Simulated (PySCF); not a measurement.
Several orderings of computed values.

All species are isolated and taken at one optimised geometry, non-relativistic unless stated; the electronic structure was computed with PySCF and density fitting.

The conformers computed, where there is a choice (atom-mapped SMILES and torsion angles):
- `[CH3:1][NH:2][NH:3][CH2:4][CH:5]([CH3:6])[CH3:7]`: C1–N2–N3–C4 -55°, N2–N3–C4–C5 -171°, N3–C4–C5–C6 -73°
- `[CH2:1]=[CH:2][Si@@H:3]([C:4](=[CH2:5])[O:6][SiH3:7])[CH:8]([Cl:9])[Cl:10]`: C1–C2–Si3–C4 80°, C2–Si3–C4–C5 -13°, Si3–C4–O6–Si7 -175°, C2–Si3–C8–Cl9 -58°
- `[CH3:1][C:2]#[C:3][C@@H:4]([CH3:5])/[C:6](=[CH:7]\[F:8])[S:9][CH3:10]`: C3–C4–C6–C7 -54°, C4–C6–S9–C10 179°
- `[CH3:1][C@@H:2]1[CH2:3][SiH2:4][C@H:5]1[CH2:6][CH2:7][Cl:8]`: Si4–C5–C6–C7 175°, C5–C6–C7–Cl8 178°
- `[CH:1]#[C:2][c:3]1[cH:4][cH:5][cH:6][c:7]([C:8](=[O:9])[O:10][CH3:11])[cH:12]1`: C6–C7–C8–O9 0°, C7–C8–O10–C11 180°
- `[CH3:1][CH2:2][CH2:3][N:4]([NH2:5])[CH2:6][CH3:7]`: C1–C2–C3–N4 174°, C2–C3–N4–N5 67°, C3–N4–C6–C7 171°, H–N5–N4–C3 44°, H–N5–N4–C3 -76°
- `[CH3:1][C@H:2]1[CH2:3][P@@:4](=[O:5])([N:6]([SiH3:7])[SiH3:8])[CH2:9]1`: C3–P4–N6–Si7 151°
- `[CH3:1][O:2][C:3](=[O:4])[C:5]#[C:6][c:7]1[cH:8][cH:9][cH:10][cH:11][cH:12]1`: C1–O2–C3–O4 0°
- `[CH2:1]=[C:2]([CH3:3])[O:4][SiH-:5][O:6][CH3:7]`: C1–C2–O4–Si5 169°, C2–O4–Si5–O6 179°, O4–Si5–O6–C7 -174°

The conformers of `CC[C@@H]1[SiH2]O[SiH2]C1=O`, `CCN1C[C@@H](OC)C=N1`, `CCC[P@H](=O)CCP` and `CC(=S)C1=C(F)CCCC1` aren't listed.

Question: Rank by HOMO–LUMO gap, lowest first (PBE0/pcSseg-1 at GFN2-xTB geometries).
A. `CCN1C[C@@H](OC)C=N1`
B. `C=C[Si@@H](C(=C)O[SiH3])C(Cl)Cl`
C. `CC(CNNC)C`
D. `CCC[P@H](=O)CCP`
E. `CC(=S)C1=C(F)CCCC1`
F. `CC[C@@H]1[SiH2]O[SiH2]C1=O`
G. `ClC(Cl)Cl`

Answer: E (3.82 eV), F (5.42 eV), A (6.02 eV), B (6.58 eV), C (7.37 eV), D (7.79 eV), G (8.06 eV).

Question: Rank by dipole moment, lowest first (PBE0/pcSseg-1 at GFN2-xTB geometries).
A. `C=C[Si@@H](C(=C)O[SiH3])C(Cl)Cl`
B. `C[C@@H]1C[SiH2][C@H]1CCCl`
C. `C#CC#CC#CC#N`
D. `CC#C[C@@H](C)/C(=C\F)SC`

Answer: D (1.42 D), B (2.48 D), A (2.67 D), C (5.33 D).

Q: By how much do the two ends of that ranking differ?

A: By 3.91 D, between `C#CC#CC#CC#N` and `CC#C[C@@H](C)/C(=C\F)SC`.

Question: Rank by HOMO energy, lowest first (PBE0/pcSseg-1 at GFN2-xTB geometries).
A. `ClC(Cl)Cl`
B. `C[C@H]1C[P@@](=O)(N([SiH3])[SiH3])C1`
C. `C#CC1=CC(C(=O)OC)=CC=C1`
D. `CCCN(N)CC`
E. `C(=S)(C1=C(CCCC1)F)C`
F. `CCN1C[C@@H](OC)C=N1`
G. `CCC[P@H](=O)CCP`

Answer: A (-8.96 eV), B (-7.60 eV), G (-7.24 eV), C (-7.13 eV), D (-6.35 eV), E (-6.09 eV), F (-5.81 eV).

Question: Rank by smallest rotational constant, lowest first (GFN2-xTB).
A. `COC(=O)C#Cc1ccccc1`
B. `[SiH-](OC)OC(C)=C`
C. `C=C[Si@@H](C(=C)O[SiH3])C(Cl)Cl`
D. `C#CC#CC#CC#N`
E. `N(N)(CC)CCC`
F. `C#Cc1cccc(C(=O)OC)c1`

Answer: A (0.313 GHz), C (0.376 GHz), F (0.441 GHz), D (0.571 GHz), B (0.934 GHz), E (1.074 GHz).

Timing: 15 timed runs behind this (PBE0/pcSseg-1 NMR shielding; inputs of 5 to 23 atoms) took 3.9 s to 2.9 min of wall time each (median 62 s), on one thread of various AMD EPYC and Arm Neoverse processors (where recorded). Some hosts were shared with other jobs, which can slow a run.
